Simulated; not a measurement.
`C[Si](F)(F)F` → fluoromethane + `F[Si]F` at 298.15 K and 1 bar (silylene loss).

Program: an electronic-structure code. Geometries: PBE0-D4/def2-TZVP. ΔE: electronic, gas phase. CCSD(T)/CBS adds triple-zeta CCSD(T) − MP2 to the extrapolated MP2 energy (def2 sets, frozen cores). This one scheme is used for every species.

| species | CCSD(T)/CBS energy (Eh) | H − E (kJ/mol) | S (J/(mol·K)) |
| --- | --- | --- | --- |
| `C[Si](F)(F)F` | -628.55041 | 140.1 | 315.1 |
| `CF` | -139.63461 | 113.4 | 222.6 |
| `F[Si]F` | -488.75686 | 23.6 | 256.9 |

H − E and S are ideal-gas, rigid-rotor, harmonic terms from PBE0-D4/def2-TZVP. 1 Eh = 2625.50 kJ/mol, R = 8.31446 J/(mol·K).

By hand: ΔE, ΔH, ΔS and ΔG.

ΔE = (-139.63461) + (-488.75686) − (-628.55041) = 0.15894 Eh = 417.3 kJ/mol. Δ(H − E) = 113.4 + 23.6 − 140.1 = -3.1, so ΔH = 414.2 kJ/mol. ΔS = 222.6 + 256.9 − 315.1 = 164.4 J/(mol·K). ΔG = 414.2 − 298.15 × (164.4)/1000 = 365.2 kJ/mol.

By hand: the equilibrium constant, and the temperature at which ΔG would vanish if ΔH and ΔS stayed fixed.

log₁₀ K = −ΔG/(RT ln 10) = -64.0. ΔG = 0 at ΔH/ΔS = 2519 K, far beyond where these terms or the molecules hold.

The number of gas molecules changes by +1, which sets the sign of ΔS. A doubt of 5 kJ/mol in ΔE shifts log₁₀ K by 0.9 here. These are equilibria of isolated gas molecules and say nothing of rates. Largest T1 diagnostic: 0.015 (customary marks: 0.02 for closed shells, 0.045 for open ones).

Wall times of runs on species here (3 to 8 atoms): PBE0-D4/def2-TZVP relaxation (3 runs), 4.2 to 15 s each; PBE0-D4/def2-TZVP vibrational analysis (3 runs), 4.3 to 71 s each. They ran on 2 threads (processor not recorded). The program was a development build.
